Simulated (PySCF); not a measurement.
Molecule: `CNC(=O)C(F)(F)F`, C₃H₄F₃NO.

Structure with atom numbers: `[CH3:1][NH:2][C:3](=[O:4])[C:5]([F:6])([F:7])[F:8]` (H(Xn): hydrogen on atom n).

Geometry PBE0-D3(BJ)/def2-SVP throughout; GIAO in PySCF 2.14, gas phase, one conformer, non-relativistic; equivalent atoms averaged; functional PBE0.

Problem. How do the shifts δ (against TMS, NH3, H2O, CFCl3 at the same level) depend on the basis set? (ppm; last column core-seconds on shared hosts with different chips, so compare them loosely)

Solution. 
```tsv
basis set	functions	C3	C5	C1	N2	O4	F6/F7/F8	H(N2)	H(C1)	core-s
STO-3G	44	102.7	91.2	32.0	52.3	379.9	-96.0	4.05	2.30	8
pcSseg-0	80	173.1	138.8	26.9	112.5	433.4	-96.8	4.79	3.26	6.4
6-31G	80	151.5	120.4	23.9	97.7	365.0	-99.8	5.10	2.98	16
6-31G*	120	148.8	114.6	23.9	94.9	335.2	-89.9	4.87	2.77	23
cc-pVDZ	132	153.7	117.7	23.6	109.0	360.6	-87.3	5.10	2.76	14
def2-SVP	132	154.0	118.5	22.5	106.1	364.8	-75.6	5.16	2.72	13
pcSseg-1	156	159.8	120.6	24.8	118.2	387.0	-91.6	5.43	3.00	17
aug-cc-pVDZ	220	156.2	117.1	22.9	107.1	350.9	-83.3	5.80	3.05	31
6-311+G(2d,p)	240	159.4	119.7	23.6	113.7	367.8	-89.6	5.53	2.92	59
def2-TZVP	272	160.7	123.3	24.4	115.7	377.3	-86.9	5.54	2.90	41
cc-pVTZ	296	159.3	122.4	23.8	115.8	375.8	-87.3	5.70	2.91	46
IGLO-III	320	163.9	123.9	24.6	116.3	378.2	-87.9	5.77	2.97	54
```

Problem. Which nucleus moves most, in ppm?

Solution. O4 (amide-type carbonyl oxygen): from 335.2 ppm with 6-31G* to 433.4 ppm with pcSseg-0. The smallest spread is 0.95 ppm, at H(C1). Proton shifts span only some 12 ppm, so a few tenths of a ppm matter as much there as several ppm in carbon.

Problem. Taking the largest basis, IGLO-III (320 functions), as the yardstick, rank the others by their worst heavy-atom deviation.

Solution. def2-TZVP 3.2 ppm (272 functions), cc-pVTZ 4.6 ppm (296 functions), pcSseg-1 8.8 ppm (156 functions), 6-311+G(2d,p) 10.4 ppm (240 functions), def2-SVP 13.3 ppm (132 functions), cc-pVDZ 17.6 ppm (132 functions), 6-31G 18.6 ppm (80 functions), aug-cc-pVDZ 27.3 ppm (220 functions), 6-31G* 43.0 ppm (120 functions), pcSseg-0 55.2 ppm (80 functions), STO-3G 64.0 ppm (44 functions).

A small basis that lands close on one nucleus may do so by chance; judge by the trend and by all nuclei.
